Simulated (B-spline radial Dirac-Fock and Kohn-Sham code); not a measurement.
Level of theory: ΔSCF Dirac-Fock with Breit, self-energy and vacuum polarisation, finite nucleus, configuration average; a radial finite-basis atomic code. Electron correlation is not included.

Question: An atom or ion in its tabulated ground configuration has these computed binding energies (the last is its least bound level). Which is it?

```
level  binding energy (eV)
   L2               9782.1
   L3               8876.2
   M2               2530.2
   M3               2336.5
   N2                854.9
   N5                648.1
 N6,7                476.3
```

Answer: Er¹⁹⁺: Z = 68 with 49 electrons, [Kr] 4d10 4f3.

Question: An atom or ion in its tabulated ground configuration has these computed binding energies (the last is its least bound level). Which is it?

```
level  binding energy (eV)
   1s              99469.2
   2s              22977.8
2p1/2              22352.3
2p3/2              19859.2
   3s               9268.2
   3p               8618.8
```

Answer: Po⁷⁰⁺: Z = 84 with 14 electrons, [Ne] 3s2 3p2. The hydrogen-like estimate √(E/Ry) = 85.5 for the K level lies 1.5 above Z (screening lowers it, relativity raises it); the outermost level, at 8618.8 eV, points to the charge.
